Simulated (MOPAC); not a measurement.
MOPAC input (PM3):

```
PM3 PRECISE GNORM=0.05 LET XYZ CHARGE=1 GEO-OK AUX(PRECISION=9) THREADS=1
H4FO

F     0.66129100 1    0.55969500 1   -0.91586200 1
H     0.63578800 1    0.50609200 1   -1.85111100 1
O    -0.64788100 1   -0.54862400 1    0.88881900 1
H    -0.09629500 1   -1.12242200 1    1.45432000 1
H    -0.13496500 1   -0.11661900 1    0.11449400 1
H    -1.17310300 1    0.08468800 1    1.41449900 1
```

From the output:

```
                                                       MOPAC v23.2.5 Linux

          FINAL HEAT OF FORMATION =         76.98822 KCAL/MOL =     322.11873 KJ/MOL

          COSMO AREA              =         72.18 SQUARE ANGSTROMS
          COSMO VOLUME            =         48.79 CUBIC ANGSTROMS

          GRADIENT NORM           =          0.01510          =       0.00617 PER ATOM
          IONIZATION POTENTIAL    =         21.908595 EV
          HOMO LUMO ENERGIES (EV) =        -21.909 -5.842
          NO. OF FILLED LEVELS    =          8
          MOLECULAR WEIGHT        =         39.0294         POINT GROUP:  Cs

          MOLECULAR DIMENSIONS (Angstroms)

            Atom       Atom       Distance
            H     4    H     2     3.90644
            H     2    H     6     1.55533
            H     5    F     1     0.49357

          SCF CALCULATIONS        =         35

   ATOM   CHEMICAL          X               Y               Z
  NUMBER   SYMBOL      (ANGSTROMS)     (ANGSTROMS)     (ANGSTROMS)

     1       F          0.61834349  *   0.51892696  *  -0.99837244  *
     2       H          0.98665327  *   0.81960820  *  -1.81501240  *
     3       O         -0.69754487  *  -0.59071444  *   0.95826039  *
     4       H         -0.00060616  *  -1.01604325  *   1.48891578  *
     5       H         -0.31256547  *  -0.27614960  *   0.09036567  *
     6       H         -1.05772404  *   0.16901969  *   1.44949060  *

                             CARTESIAN COORDINATES

   1    F        0.618343489     0.518926957    -0.998372442
   2    H        0.986653269     0.819608201    -1.815012395
   3    O       -0.697544869    -0.590714441     0.958260393
   4    H       -0.000606156    -1.016043253     1.488915780
   5    H       -0.312565470    -0.276149602     0.090365668
   6    H       -1.057724041     0.169019690     1.449490602

           Empirical Formula: H4 O F  =     6 atoms

      MOLECULAR POINT GROUP   :   Cs

                  EIGENVALUES
 -48.22833 -28.93509 -27.11337 -26.78491 -23.52053 -22.29116 -21.98000 -21.90859
  -5.84210  -3.68072  -3.65576  -1.47404

              NET ATOMIC CHARGES AND DIPOLE CONTRIBUTIONS

  ATOM NO.   TYPE          CHARGE      No. of ELECS.   s-Pop       p-Pop
    1          F          -0.157759        7.1578     1.61447     5.54329
    2          H           0.236992        0.7630     0.76301
    3          O          -0.012514        6.0125     1.63657     4.37594
    4          H           0.304229        0.6958     0.69577
    5          H           0.324818        0.6752     0.67518
    6          H           0.304235        0.6958     0.69577
 DIPOLE           X         Y         Z       TOTAL
 POINT-CHG.    -1.362    -1.106     3.365     3.795
 HYBRID         0.656     0.575    -0.297     0.922
 SUM           -0.706    -0.531     3.068     3.193

          ATOMIC ORBITAL ELECTRON POPULATIONS

     Atom    s        px        py        pz
    1  F   1.61447   1.92218   1.94706   1.67404
    2  H   0.76301
    3  O   1.63657   1.53888   1.49064   1.34642
    4  H   0.69577
    5  H   0.67518
    6  H   0.69577

 **********************
 *                    *
 * JOB ENDED NORMALLY *
 *                    *
 **********************

 == MOPAC DONE ==
```

The dipole moment of an ion depends on the origin.

The geometry given is a B3LYP-D3(BJ)/def2-TZVP minimum.
